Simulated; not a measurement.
All-electron atom: Cf III in [Rn] 5f10. All-electron calculation, scalar-relativistic Kohn-Sham, XLYP, spin-polarised, spherical densities, point nucleus; open shells are filled with parallel spins first (spin-orbit coupling, left out, can overturn this in heavy ions). Program: a radial shooting solver on a logarithmic mesh with Libxc functionals.

Local quantities along the radius. ELF = 1/(1 + alpha^2) is the electron localisation function; alpha = (tau - tau_W)/tau_unif compares the Pauli kinetic energy density with that of the uniform gas (summed over spins); 4 pi r^2 rho is in e/bohr. tau is taken from the large components.

| r (bohr) | ELF | alpha | 4 pi r^2 rho |
|---|---|---|---|
| 0.00155 | 0.999 | 0.02623 | 52.05 |
| 0.002117 | 0.999 | 0.03436 | 71.71 |
| 0.002915 | 0.998 | 0.04879 | 95.36 |
| 0.003983 | 0.994 | 0.07539 | 118.9 |
| 0.005441 | 0.983 | 0.1308 | 137.5 |
| 0.007493 | 0.935 | 0.2639 | 144.9 |
| 0.01024 | 0.749 | 0.5797 | 138.2 |
| 0.01398 | 0.426 | 1.160 | 127.0 |
| 0.01926 | 0.350 | 1.362 | 132.2 |
| 0.02631 | 0.579 | 0.8524 | 164.7 |
| 0.03594 | 0.746 | 0.5833 | 195.2 |
| 0.0495 | 0.603 | 0.8110 | 180.7 |
| 0.06762 | 0.350 | 1.363 | 155.5 |
| 0.09313 | 0.582 | 0.8471 | 181.6 |
| 0.1272 | 0.675 | 0.6942 | 179.3 |
| 0.1738 | 0.331 | 1.423 | 125.4 |
| 0.2394 | 0.589 | 0.8354 | 137.6 |
| 0.327 | 0.676 | 0.6929 | 117.6 |
| 0.4467 | 0.305 | 1.508 | 57.77 |
| 0.6152 | 0.590 | 0.8329 | 48.07 |
| 0.8405 | 0.548 | 0.9087 | 34.41 |
| 1.148 | 0.438 | 1.132 | 19.27 |
| 1.581 | 0.542 | 0.9199 | 10.35 |
| 2.16 | 0.381 | 1.275 | 3.650 |
| 2.975 | 0.066 | 3.773 | 0.6407 |
| 4.064 | 0.002 | 21.24 | 0.05784 |
| 5.552 | 0.000 | 195.1 | 0.002328 |

On this mesh the ELF has minima near r = 0.016, 0.068, 0.17, 0.45, 1.1 bohr, which separate the shells, and maxima near 0.036 (0.75), 0.11 (0.69), 0.28 (0.71), 0.72 (0.64), 1.6 (0.54).

Run time: the run behind this took 0.42 s of wall time on one thread of Arm Neoverse V2. The host was shared with other jobs, which can slow a run.
